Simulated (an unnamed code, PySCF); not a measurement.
Breaking the B1–H2 bond in CH7BO (SMILES B.CO) (multiplicity 1 held, fragments rigid). Energies count from the point at 1.208 Å.
Geometry at that point (charge 0, multiplicity 1):
```xyz
10

B     -1.28612    -0.28226    -0.59952
H     -1.70876    -0.75201     0.43020
H     -1.57222     0.87009    -0.78464
H     -1.36847    -1.00158    -1.55995
C      0.79499     0.50931     0.81305
O      0.36802    -0.21635    -0.36034
H      0.34598     0.07549     1.70621
H      0.43840     1.52556     0.67830
H      1.88230     0.49120     0.86493
H      0.69924    -1.12255    -0.33303
```

Restricted levels (R-, RO-) in cc, def2 and unpolarised 6-31G sets keep to the state of the molecule at rest.

Correlated levels freeze the cores. Rows in 3-21G carry no dispersion term and start afresh at each structure.

The values were computed with the unnamed code (Gaussian orbitals); PySCF for 3-21G rows.

Energies in kJ/mol.

```json
[
 {"R (Å)": "0.967", "R-HF/3-21G": "102", "R-r2SCAN/cc-pVTZ": "94", "R-MP2/cc-pVTZ": "94", "R-CCSD/cc-pVTZ": "95"},
 {"R (Å)": "1.087", "R-HF/3-21G": "21", "R-r2SCAN/cc-pVTZ": "19", "R-MP2/cc-pVTZ": "18", "R-CCSD/cc-pVTZ": "19"},
 {"R (Å)": "1.208", "R-HF/3-21G": "0", "R-r2SCAN/cc-pVTZ": "0", "R-MP2/cc-pVTZ": "0", "R-CCSD/cc-pVTZ": "0"},
 {"R (Å)": "1.329", "R-HF/3-21G": "13", "R-r2SCAN/cc-pVTZ": "12", "R-MP2/cc-pVTZ": "13", "R-CCSD/cc-pVTZ": "12"},
 {"R (Å)": "1.450", "R-HF/3-21G": "43", "R-r2SCAN/cc-pVTZ": "40", "R-MP2/cc-pVTZ": "43", "R-CCSD/cc-pVTZ": "41"},
 {"R (Å)": "1.631", "R-HF/3-21G": "102", "R-r2SCAN/cc-pVTZ": "95", "R-MP2/cc-pVTZ": "102", "R-CCSD/cc-pVTZ": "97"},
 {"R (Å)": "1.812", "R-HF/3-21G": "167", "R-r2SCAN/cc-pVTZ": "153", "R-MP2/cc-pVTZ": "165", "R-CCSD/cc-pVTZ": "157"},
 {"R (Å)": "2.114", "R-HF/3-21G": "274", "R-r2SCAN/cc-pVTZ": "244", "R-MP2/cc-pVTZ": "264", "R-CCSD/cc-pVTZ": "249"},
 {"R (Å)": "2.416", "R-HF/3-21G": "371", "R-r2SCAN/cc-pVTZ": "320", "R-MP2/cc-pVTZ": "349", "R-CCSD/cc-pVTZ": "324"},
 {"R (Å)": "2.779", "R-HF/3-21G": "472", "R-r2SCAN/cc-pVTZ": "392", "R-MP2/cc-pVTZ": "432", "R-CCSD/cc-pVTZ": "394"},
 {"R (Å)": "3.262", "R-HF/3-21G": "586", "R-r2SCAN/cc-pVTZ": "460", "R-MP2/cc-pVTZ": "515", "R-CCSD/cc-pVTZ": "453"},
 {"R (Å)": "3.866", "R-HF/3-21G": "698", "R-r2SCAN/cc-pVTZ": "515", "R-MP2/cc-pVTZ": "585", "R-CCSD/cc-pVTZ": "490"}
]
```

Doubts at one or more of the structures used: a restricted determinant that unrestricted orbitals would lower (R-HF/3-21G, R-r2SCAN/cc-pVTZ, R-MP2/cc-pVTZ, R-CCSD/cc-pVTZ); T1 above 0.05 (R-CCSD/cc-pVTZ); other coupled-cluster roots lie near (R-CCSD/cc-pVTZ).

The unnamed code is a program for electronic structure.
